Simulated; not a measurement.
Consider the formal exchange of groups at a C–Se bond: `C[Se]C(C)=O` + `CCO[SiH2]Cl` → `CC(C)O[SiH2]Cl` + `CC(=O)[SeH]`.

Gas-phase electronic energies from the program, PBE0-D4/def2-TZVP geometries. CCSD(T)/CBS is the MP2 limit (def2-TZVPP, def2-QZVPP) plus CCSD(T) − MP2 in def2-TZVPP, frozen cores. Functionals use def2-TZVPP. B3LYP here is the variant with VWN-RPA as its local correlation; programs differ in this. For Se outer-core shells are correlated without core-valence functions, which leaves a few kJ/mol of doubt a bond. Scalar relativity is left out up to krypton. One conformer a species, not always the lowest.

```tsv
level	ΔE (kJ/mol)
PBE-D4	-13.8
B3LYP-D4	-15.1
ωB97X-V	-17.8
PBE	-11.9
MP2/def2-QZVPP	-15.0
SCS-MP2/def2-QZVPP	-14.6
HF/CBS(def2)	-16.9
CCSD/CBS(def2)	-17.8
```

Q: What does CCSD(T)/CBS give? (Estimate.)

A: Computed: -17.3 kJ/mol. The listed levels differ from it by 3.5, 2.2, -0.5, 5.4, 2.3, 2.7, 0.4, -0.5 kJ/mol.

Largest T1 diagnostic among the species: 0.014.

CCSD(T)/CBS has its own doubt, a few kJ/mol and more with outer-core shells, so smaller differences from it don't rank the levels.

Wall-clock times of runs on species here: PBE0-D4/def2-TZVP vibrational analysis (2 runs), 2.4 to 5.1 min each. They ran on 2 to 4 threads of Arm Neoverse N1 or Arm Neoverse V1. Shared hosts; development build.
